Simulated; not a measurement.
Harmonic frequencies (cm⁻¹) at PBE0-D4/def2-TZVP from the program: 316, 709, 729, 871, 901, 980, 984, 2283, 2294.

Problem. Which molecule is it?
A. `F[SiH2]F`
B. `O[Si](F)(Br)Br`
C. `N#C[Si](F)(Cl)Cl`
D. `F[Si](F)(F)[SiH](Cl)Cl`

Solution. A.

Wall-clock times of runs on species here: PBE0-D4/def2-TZVP vibrational analysis (4 runs), 4.1 s to 1.9 min each. They ran on 2 to 4 threads of AMD EPYC 7R13 or Arm Neoverse V2 (where recorded), plus one NVIDIA H100 GPU for one of the runs. Some shared hosts and GPUs; development build.
